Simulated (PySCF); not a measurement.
## Frontier orbitals and the lowest excitations

Compound: C6H10O.
Numbering: `[CH2:1]=[CH:2][C@:3]1([CH3:4])[CH2:5][CH2:6][O:7]1` (hydrogens: H8, H9 on C1; H10 on C2; H11, H12, H13 on C4; H14, H15 on C5; H16, H17 on C6)

Computed, not measured: TDDFT PBE0/def2-SVPD, vertical, gas phase, core orbitals frozen in the response (PySCF). One conformer (not necessarily the lowest) at the GFN2-xTB geometry, without solvent, vibrations or thermal averaging. Torsions of this conformer, `[CH2:1]=[CH:2][C@:3]1([CH3:4])[CH2:5][CH2:6][O:7]1`: C1–C2–C3–C4 -119°.

Kohn–Sham orbitals with the atoms that hold most of them (Löwdin shares over 4%, at most four atoms; ? is withheld):

```tsv
orbital	ε (eV)	atoms
LUMO+2	1.26	C6 18%, H17 13%, H16 12%, H10 10%
LUMO+1	0.76	C5 13%, C4 12%, C2 8%, C6 8%
LUMO	?	?
HOMO	-7.30	O7 54%, C6 10%, C4 7%, C3 6%
HOMO-1	-7.47	?
HOMO-2	-8.82	O7 49%, C5 17%, C6 10%, C3 9%
HOMO-3	-9.18	C5 16%, C3 16%, C2 12%, C6 11%
```

**Question.** Give the leading atoms of the LUMO.

**Answer.** C1 (bonded to C and 2 H) 34%; C2 (bonded to 2 C and H) 32%; H9 (bonded to C) 6%; H8 (bonded to C) 6%. By element: carbon 67% or more, hydrogen 12% or more.

**Question.** Give the leading atoms of the HOMO-1.

**Answer.** C1 (bonded to C and 2 H) 36%; C2 (bonded to 2 C and H) 33%; C5 (bonded to 2 C and 2 H) 6%; C3 (bonded to 3 C and O) 6%.

**Question.** What is the LUMO energy, and the HOMO–LUMO gap?

**Answer.** ε(LUMO) = 0.33 eV; the gap is 7.63 eV (0.2804 hartree).

**Question.** How does S1 compare with the orbital gap of 7.63 eV?

**Answer.** S1 is at 6.35 eV (f = 0.0036), 1.28 eV below the gap, made of HOMO→LUMO (97%). 

**Question.** One configuration dominates each of S1, S2 and S3. Which, and how do the shares of the two leading atoms of either orbital change from the occupied to the empty one?

**Answer.** 
- S1 (6.35 eV, f 0.0036), HOMO→LUMO (97%): O7 54% → at most 6%, C6 10% → at most 6%, C1 at most 7% → 34%, C2 at most 7% → 32%
- S2 (6.93 eV, f 0.0014), HOMO→LUMO+1 (92%): O7 54% → at most 9%, C6 10% → 8%, C5 at most 7% → 13%, C4 7% → 12%
- S3 (7.11 eV, f 0.058), HOMO-1→LUMO+1 (76%): C1 36% → at most 9%, C2 33% → 8%, C5 6% → 13%, C4 at most 6% → 12%

Timing: the TDDFT PBE0/def2-SVPD run behind this (17 atoms in its input) took 38 s on one thread of Arm Neoverse V1, with a peak memory of 0.85 GiB. The host was shared with other jobs, which can slow a run.
